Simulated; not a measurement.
Fm15+, configuration [Hg] 5f5.

Calculated with a radial shooting solver on a logarithmic mesh with Libxc functionals: scalar-relativistic Kohn-Sham, PBE, spin-unpolarised, spherical densities, point nucleus.

Energy parts (eV):
| part | energy |
|---|---|
| total | -943346.93 |
| kinetic | 1159889.65 |
| electron-nucleus | -2409857.08 |
| Hartree | 321296.80 |
| exchange-correlation | -14676.30 |

Orbitals (lengths in bohr, moments of r in powers of bohr):
orbital  occ.  eigenvalue (eV)      <r>
1s          2        -143288.3  0.01196
2s          2        -27922.86  0.05020
2p          6        -22437.73  0.04811
3s          2        -7449.164   0.1299
3p          6        -5957.331   0.1364
3d         10        -4840.448   0.1246
4s          2        -2198.601   0.2788
4p          6        -1713.322   0.3044
4d         10        -1287.523   0.3144
4f         14        -857.5205   0.3038
5s          2        -722.0976   0.5617
5p          6        -564.1250   0.6331
5d         10        -414.0504   0.7137
6s          2        -308.1157    1.084
5f          5        -269.3525   0.8500
6p          0        -255.7839    1.233
7s          0        -173.7312    1.830

The highest occupied level is 5f at -269.35 eV. The density falls to 0.001 e/bohr^3 at r = 2.15 bohr. For comparison, the ionisation energy in NIST's Atomic Spectra Database is 300 eV (theoretical). In exact Kohn-Sham theory the highest level is minus the ionisation energy, but local and semilocal functionals leave it too shallow, through self-interaction and a potential that decays too fast; potentials with the right tail come closer.

Beside tabulated values, note that spin-unpolarised runs miss the spin-polarisation part of the exchange energy of open shells, and scalar-relativistic runs lack spin-orbit coupling.

Run time: the run behind this took 0.18 s of wall time on one thread of Arm Neoverse V2. The host was shared with other jobs, which can slow a run.
